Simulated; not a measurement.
Ti(NMe2)4 (C₈H₂₄N₄Ti). The state is a singlet with charge 0. Geometry r2SCAN-D4/def2-SVP.

```xyz
37

Ti    0.000    0.000    0.000
N    -1.269    0.710    1.239
C    -1.660   -0.131    2.348
C    -1.850    2.028    1.289
H    -1.387    0.315    3.330
H    -1.163   -1.116    2.283
H    -2.756   -0.311    2.369
H    -1.503    2.636    0.439
H    -2.960    1.994    1.254
H    -1.576    2.568    2.223
N    -0.867   -1.271   -1.134
C    -0.182   -1.656   -2.348
C    -2.176   -1.857   -1.005
H    -0.002   -2.751   -2.395
H     0.801   -1.155   -2.416
H    -0.759   -1.383   -3.259
H    -2.665   -1.514   -0.080
H    -2.839   -1.585   -1.856
H    -2.134   -2.968   -0.978
N     1.417   -0.862    0.949
C     1.961   -0.178    2.100
C     1.987   -2.169    0.738
H     1.818   -0.757    3.039
H     1.470    0.802    2.238
H     3.052    0.008    1.998
H     1.523   -2.658   -0.133
H     3.083   -2.121    0.560
H     1.835   -2.834    1.617
N     0.719    1.423   -1.054
C     2.039    1.999   -1.022
C    -0.118    1.965   -2.101
H     2.580    1.852   -1.984
H     2.644    1.536   -0.227
H     2.010    3.094   -0.837
H    -1.106    1.469   -2.105
H    -0.294    3.054   -1.972
H     0.328    1.826   -3.110
```

The 6-31G sets use Cartesian d functions. B3LYP takes the VWN-RPA correlation. Single mean-field runs in def2-TZVP are fitted with def2-universal-jkfit.

(1) Estimate the orbital energies around the gap (eV) with HF/6-31G, r2SCAN-D4/def2-TZVP, B3LYP-D4/6-31G, PBE0-D4/def2-SVP, PBE0-D4/def2-TZVP.

## Answers

(1) 
```json
{"orbital": "HOMO−13", "HF/6-31G": "-14.26", "r2SCAN-D4/def2-TZVP": "-9.45", "B3LYP-D4/6-31G": "-10.26", "PBE0-D4/def2-SVP": "-10.52", "PBE0-D4/def2-TZVP": "-10.58"}
{"orbital": "HOMO−12", "HF/6-31G": "-14.26", "r2SCAN-D4/def2-TZVP": "-9.45", "B3LYP-D4/6-31G": "-10.26", "PBE0-D4/def2-SVP": "-10.52", "PBE0-D4/def2-TZVP": "-10.58"}
{"orbital": "HOMO−11", "HF/6-31G": "-13.63", "r2SCAN-D4/def2-TZVP": "-9.00", "B3LYP-D4/6-31G": "-9.80", "PBE0-D4/def2-SVP": "-10.08", "PBE0-D4/def2-TZVP": "-10.12"}
{"orbital": "HOMO−10", "HF/6-31G": "-13.59", "r2SCAN-D4/def2-TZVP": "-8.96", "B3LYP-D4/6-31G": "-9.76", "PBE0-D4/def2-SVP": "-10.03", "PBE0-D4/def2-TZVP": "-10.08"}
{"orbital": "HOMO−9", "HF/6-31G": "-13.59", "r2SCAN-D4/def2-TZVP": "-8.96", "B3LYP-D4/6-31G": "-9.76", "PBE0-D4/def2-SVP": "-10.03", "PBE0-D4/def2-TZVP": "-10.08"}
{"orbital": "HOMO−8", "HF/6-31G": "-13.48", "r2SCAN-D4/def2-TZVP": "-8.86", "B3LYP-D4/6-31G": "-9.66", "PBE0-D4/def2-SVP": "-9.93", "PBE0-D4/def2-TZVP": "-9.98"}
{"orbital": "HOMO−7", "HF/6-31G": "-12.31", "r2SCAN-D4/def2-TZVP": "-7.62", "B3LYP-D4/6-31G": "-8.29", "PBE0-D4/def2-SVP": "-8.73", "PBE0-D4/def2-TZVP": "-8.80"}
{"orbital": "HOMO−6", "HF/6-31G": "-12.24", "r2SCAN-D4/def2-TZVP": "-7.54", "B3LYP-D4/6-31G": "-8.22", "PBE0-D4/def2-SVP": "-8.65", "PBE0-D4/def2-TZVP": "-8.72"}
{"orbital": "HOMO−5", "HF/6-31G": "-12.24", "r2SCAN-D4/def2-TZVP": "-7.54", "B3LYP-D4/6-31G": "-8.22", "PBE0-D4/def2-SVP": "-8.65", "PBE0-D4/def2-TZVP": "-8.72"}
{"orbital": "HOMO−4", "HF/6-31G": "-12.11", "r2SCAN-D4/def2-TZVP": "-7.43", "B3LYP-D4/6-31G": "-8.12", "PBE0-D4/def2-SVP": "-8.52", "PBE0-D4/def2-TZVP": "-8.59"}
{"orbital": "HOMO−3", "HF/6-31G": "-9.51", "r2SCAN-D4/def2-TZVP": "-5.40", "B3LYP-D4/6-31G": "-5.93", "PBE0-D4/def2-SVP": "-6.37", "PBE0-D4/def2-TZVP": "-6.48"}
{"orbital": "HOMO−2", "HF/6-31G": "-9.05", "r2SCAN-D4/def2-TZVP": "-5.14", "B3LYP-D4/6-31G": "-5.63", "PBE0-D4/def2-SVP": "-6.08", "PBE0-D4/def2-TZVP": "-6.18"}
{"orbital": "HOMO−1", "HF/6-31G": "-8.70", "r2SCAN-D4/def2-TZVP": "-4.78", "B3LYP-D4/6-31G": "-5.24", "PBE0-D4/def2-SVP": "-5.68", "PBE0-D4/def2-TZVP": "-5.79"}
{"orbital": "HOMO", "HF/6-31G": "-8.70", "r2SCAN-D4/def2-TZVP": "-4.78", "B3LYP-D4/6-31G": "-5.24", "PBE0-D4/def2-SVP": "-5.68", "PBE0-D4/def2-TZVP": "-5.79"}
{"orbital": "LUMO", "HF/6-31G": "3.41", "r2SCAN-D4/def2-TZVP": "-1.36", "B3LYP-D4/6-31G": "-0.38", "PBE0-D4/def2-SVP": "-0.40", "PBE0-D4/def2-TZVP": "-0.50"}
{"orbital": "LUMO+1", "HF/6-31G": "3.42", "r2SCAN-D4/def2-TZVP": "-1.07", "B3LYP-D4/6-31G": "-0.12", "PBE0-D4/def2-SVP": "-0.17", "PBE0-D4/def2-TZVP": "-0.27"}
{"orbital": "LUMO+2", "HF/6-31G": "3.42", "r2SCAN-D4/def2-TZVP": "-0.23", "B3LYP-D4/6-31G": "0.53", "PBE0-D4/def2-SVP": "0.47", "PBE0-D4/def2-TZVP": "0.45"}
{"orbital": "LUMO+3", "HF/6-31G": "3.50", "r2SCAN-D4/def2-TZVP": "-0.23", "B3LYP-D4/6-31G": "0.53", "PBE0-D4/def2-SVP": "0.66", "PBE0-D4/def2-TZVP": "0.47"}
{"orbital": "LUMO+4", "HF/6-31G": "4.05", "r2SCAN-D4/def2-TZVP": "0.09", "B3LYP-D4/6-31G": "0.72", "PBE0-D4/def2-SVP": "0.66", "PBE0-D4/def2-TZVP": "0.47"}
{"orbital": "LUMO+5", "HF/6-31G": "4.07", "r2SCAN-D4/def2-TZVP": "0.28", "B3LYP-D4/6-31G": "0.76", "PBE0-D4/def2-SVP": "0.94", "PBE0-D4/def2-TZVP": "0.74"}
```

Run times: 5 timed runs behind this (inputs of 37 atoms) took 2.4 to 6 s of wall time each (median 4.9 s), on one NVIDIA H100 GPU, with 2 threads of AMD EPYC 7R13. For example: B3LYP-D4/6-31G single point, 3.9 s; r2SCAN-D4/def2-TZVP single point, 4.9 s; PBE0-D4/def2-SVP single point, 5 s; PBE0-D4/def2-TZVP single point, 6 s. Launch command: `dft run in.yaml --threads 2 --pin off --events-out ev --progress --plain --max-ram 22528MiB --backend cuda --devices 0, --max-vram 18GiB`. Each time covers all that its run computed. The hosts and some GPUs were shared with other jobs. The program was a development build.
